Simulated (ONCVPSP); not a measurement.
**americium: one change to an ONCV potential, before and after**

```
Element                 : americium (Am)
Generator               : ONCVPSP 4.0.1
Type                    : optimised norm-conserving Vanderbilt (ONCV)
Functional              : PBE
Relativity              : scalar-relativistic
Frozen core             : [Xe] 4f14 5d10
Valence charge          : 17
Reference configuration : 5f7 6s2 6p6 7s1.5 7p0.5
Partial waves           : 6s+7s: rc 2.05 bohr, ncon 4, nbas 8, qcut 6 1/bohr, 3 projectors, debl 2.4 Ha; 6p+7p: rc 2.75 bohr, ncon 5, nbas 9, qcut 4.5 1/bohr, 3 projectors, debl 0.6 Ha; d scattering state at 0.08 Ha: rc 2.95 bohr, ncon 4, nbas 8, qcut 3.2 1/bohr, 2 projectors, debl 1.9 Ha; 5f: rc 1.55 bohr, ncon 3, nbas 8, qcut 11.8 1/bohr, 2 projectors, debl 2.6 Ha
Local potential         : polynomial inside 1.00 bohr (lpopt 5, dvloc0 6 Ha)
Core correction         : Teter function fitted to the true core (icmod 2), fcfact 0.25
```

In the d channel the program set the typed energies aside and used 0.050, 1.950 Ha.

Change: local potential polynomial inside 1.00 bohr (lpopt 5, dvloc0 8.5 Ha).

Cutoffs: the cutoffs (Ha) at which the residual kinetic energy of the hardest occupied pseudo-wave falls to 1 and 0.1 mHa per electron; they do not see the model core or the augmentation charge, which bear on the density cutoff. Errors are all-electron minus pseudo energies relative to the spin-unpolarised reference configuration.

Task: Predict the effect on cutoff, ghosts and configuration errors.

Result: The potential gets neither clearly harder nor softer (49 Ha and 56 Ha → 49 Ha and 56 Ha); both files keep a bound ghost (s); the lowest positive-energy flag moves from p at 12.8 eV to p at 45.9 eV; the errors of the 4 common tests hardly move.

```tsv
quantity	base	changed
cutoff, loose	49 Ha	49 Ha
cutoff, tight	56 Ha	56 Ha
bound ghosts	s	s
GHOST(+) flags under 300 eV	p at 12.8 eV, d at 115.4 eV	p at 45.9 eV, d at 138.1 eV
error for 5f7 6s2 6p6 7s2 7p0, meV [ΔE -1.50 eV]	+1.0	+1.0
error for 5f7 6s2 6p6 7s1 7p0, meV [ΔE 4.89 eV]	-3.6	-3.6
error for 5f7 6s2 6p6 7s0 7p0, meV [ΔE 16.77 eV]	-11	-11
error for 5f7 6s1 6p6 7s2 7p0, meV [ΔE 54.53 eV]	-69	-69
s: phases at 2.08 bohr within 0.05 rad from the reference energy up to (Ha; the scan ends near 5)	to the end of the scan	to the end of the scan
p: phases at 2.78 bohr within 0.05 rad from the reference energy up to (Ha; the scan ends near 5)	4.7	4.6
d: phases at 2.99 bohr within 0.05 rad from the reference energy up to (Ha; the scan ends near 5)	4.1	4.6
f: phases at 1.58 bohr within 0.05 rad from the reference energy up to (Ha; the scan ends near 5)	to the end of the scan	to the end of the scan
rms error of d²Exc/dni dnj with the model core, mHa	1.04	1.04
```

 A true bound ghost makes a file unfit for plane-wave use even where its test errors are small: the radial tests pick states by their node count and pass the ghost by.

The phases are scanned on a grid, which can step over a narrow ghost, so a range of agreement may be shorter than given.

Time and hardware: of two timed runs behind this, the shorter took 7.6 s of wall time and the longer 7.9 s, on one thread (processor not recorded).
